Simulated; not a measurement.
Ideal-gas functions of CH$_{3}$BClFO, SMILES `OBC(F)Cl` at 800 K and 1 bar, from a frequency run at PBE0-D4/def2-TZVP.

Molar mass 96.3 g/mol, point group C1 (symmetry number 1), electronic degeneracy 1, moments of inertia 78.721, 183.46, 232.576 u Å². Harmonic wavenumbers (cm⁻¹, unscaled): 83, 216, 257, 376, 611, 674, 752, 846, 910, 1017, 1077, 1176, 1236, 1342, 1435, 2665, 3116, 3814.

Use S(trans) = R[1.5 ln M + 2.5 ln T − 1.1517]; rotational temperatures θ = 24.2544 K / I; S(rot) = R[ln(√π/σ · √(T³/θAθBθC)) + 1.5]; for each mode x = 1.438777 ν̃/T, S = R[x/(eˣ − 1) − ln(1 − e⁻ˣ)] and H = RT x/(eˣ − 1); 1 cm⁻¹ = 0.0119627 kJ/mol; R = 8.31446 J/(mol·K).

Question: By hand: the entropy, in J/(mol·K).

Answer: Translation 186.3. Rotation: θ = 0.3081, 0.1322, 0.1043 K, giving 123.3. Vibration, mode by mode: 24.14, 16.23, 14.80, 11.72, 7.94, 7.21, 6.41, 5.58, 5.09, 4.36, 4.01, 3.48, 3.20, 2.75, 2.41, 0.40, 0.20, 0.07, in all 120.0. Electronic 0.0. Sum 429.6 J/(mol·K).

Question: By hand: H − E and G − E in kJ/mol, counted from the electronic energy.

Answer: Zero-point energy ½ × 21603 × 0.0119627 = 129.2; thermal vibration 48.8; translation, rotation and pV give 4 RT = 26.6. H − E = 204.6 kJ/mol, and G − E = 204.6 − 800 × 429.6/1000 = -139.1 kJ/mol.

Vibration gives 28 % of the entropy, 24.1 J/(mol·K) of it from the mode under 150 cm⁻¹: soft modes count most, and the harmonic formula is weakest for them. The sum counts one conformer and one mirror image; others add a mixing term.

Wall times of runs on this molecule (8 atoms): PBE0-D4/def2-TZVP relaxation, 39 s; PBE0-D4/def2-TZVP vibrational analysis, 2.3 min. They ran on 2 threads of Arm Neoverse V1. The hosts were shared with other jobs. The program was a development build.
